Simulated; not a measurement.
Ac83+, 6 electrons, occupied as [He] 2s2 2p2. Calculated with a radial shooting solver on a logarithmic mesh with Libxc functionals: scalar-relativistic Kohn-Sham, LB94 model potential, spin-polarised, spherical densities, finite nucleus; open shells are filled with parallel spins first (spin-orbit coupling, left out, can overturn this in heavy ions); Fermi nuclear charge, rms radius 5.6697 fm.

Normalised radial functions P(r) = r R(r), r in bohr:

r            2s up  2s down
0.0009887   1.0908   1.0900
0.001088    1.1614   1.1605
0.001188    1.2288   1.2279
0.001308    1.3052   1.3042
0.00144     1.3843   1.3833
0.001572    1.4592   1.4581
0.001731    1.5429   1.5417
0.00189     1.6211   1.6199
0.002081    1.7076   1.7063
0.00229     1.7944   1.7931
0.002501    1.8736   1.8722
0.002753    1.9586   1.9571
0.00303     2.0408   2.0392
0.003309    2.1124   2.1107
0.003642    2.1847   2.1830
0.004009    2.2491   2.2473
0.004378    2.2991   2.2972
0.004819    2.3413   2.3394
0.005305    2.3679   2.3659
0.005793    2.3758   2.3737
0.006377    2.3632   2.3610
0.007019    2.3247   2.3225
0.007665    2.2635   2.2613
0.008437    2.1648   2.1625
0.009287    2.0290   2.0267
0.01014     1.8688   1.8664
0.01116     1.6521   1.6497
0.01219     1.4129   1.4105
0.01342     1.1063   1.1040
0.01477     0.7519   0.7497
0.01613     0.3863   0.3841
0.01775    -0.0539  -0.0560
0.01954    -0.5315  -0.5334
0.02134    -0.9949  -0.9965
0.02349    -1.5178  -1.5191
0.02586    -2.0452  -2.0459
0.02824    -2.5183  -2.5183
0.03108    -3.0054  -3.0046
0.03421    -3.4425  -3.4409
0.03736    -3.7817  -3.7793
0.04113    -4.0665  -4.0636
0.04527    -4.2461  -4.2429
0.04943    -4.3078  -4.3048
0.05441    -4.2573  -4.2549
0.0599     -4.0855  -4.0839
0.06541    -3.8299  -3.8293
0.072      -3.4607  -3.4613
0.07862    -3.0604  -3.0621
0.08654    -2.5842  -2.5869
0.09526    -2.0979  -2.1013
0.104      -1.6694  -1.6731
0.1145     -1.2448  -1.2485
0.126      -0.8828  -0.8862
0.1376     -0.6140  -0.6170
0.1515     -0.3903  -0.3926
0.1668     -0.2324  -0.2341
0.1821     -0.1358  -0.1369
0.2005     -0.0701  -0.0708

2s up: eigenvalue -29145 eV, 1 radial node at r = 0.0176 bohr, <r> = 0.0585 bohr, 90 % of the charge inside 0.0908 bohr. 2s down: eigenvalue -29059 eV, 1 radial node at r = 0.0175 bohr, <r> = 0.0585 bohr, 90 % of the charge inside 0.0909 bohr.

Time and hardware: the calculation behind this needed 0.07 s (wall time) on one thread (processor not recorded).
